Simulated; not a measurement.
Input:

Input:
```yaml
crystal:
  periodic: [false, false, false]
  atoms:
    - {symbol: F, position_ang: [-1.46765236, -0.29091169, 0.03213502]}
    - {symbol: C, position_ang: [-0.59791644, 0.67053518, -0.01923397]}
    - {symbol: Cl, position_ang: [0.98802176, -0.08264740, -0.01022420]}
basis:
  gaussian:
    orbitals: def2-TZVP
hamiltonian:
  xc: {name: r2SCAN}
relax: {f_tol: 0.003, max_steps: 100}
```

### Question
Which total energy does the run end on?

### Answer
-598.02441 Eh (r2SCAN/def2-TZVP). The basis has 99 functions.
